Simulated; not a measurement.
Values are calculated unless marked as measured or tabulated.
Species: Ru4+. Configuration: [Kr] 4d4 (the NIST ground configuration). Level of theory: scalar-relativistic Kohn-Sham, r2SCAN, spin-polarised, spherical densities, finite nucleus; open shells are filled with parallel spins first (spin-orbit coupling, left out, can overturn this in heavy ions); meta-GGA in the generalised Kohn-Sham scheme; Fermi nuclear charge, rms radius 4.4809 fm (a radial shooting solver on a logarithmic mesh with Libxc functionals).

Normalised radial functions P(r) = r R(r), r in bohr:

```
   r/bohr * 3d up, o 4p down, + 4d up (the largest magnitude, 1.61, reaches the edge; | marks zero, & curves that meet)
  0.00229                             &
 0.003472                             &
 0.005263                             &
 0.008042                             &
  0.01219                             &o
  0.01848                             & o
  0.02801                             +* o
  0.04246                             |+*  o
  0.06489                             |+  * o
  0.09836                             |  + o   *
   0.1491                             o     +          *
    0.226                     o       |       +                *
   0.3426                    o        |     +                    *
   0.5194                           + | o                *
   0.7936                 +           |      *        o
    1.203             +               |*              o
    1.824                  +          *      o
    2.765                         +   *o
    4.191                             &
    6.404                             &
```

3d up: eigenvalue -328.84 eV, 0 radial nodes, <r> = 0.384 bohr, 90 % of the charge inside 0.610 bohr. 4p down: eigenvalue -95.012 eV, 2 radial nodes at r = 0.151, 0.487 bohr, <r> = 1.09 bohr, 90 % of the charge inside 1.60 bohr. 4d up: eigenvalue -53.719 eV, 1 radial node at r = 0.482 bohr, <r> = 1.36 bohr, 90 % of the charge inside 2.06 bohr.

Timing: the calculation behind this took 0.18 s of wall time on one thread (processor not recorded).
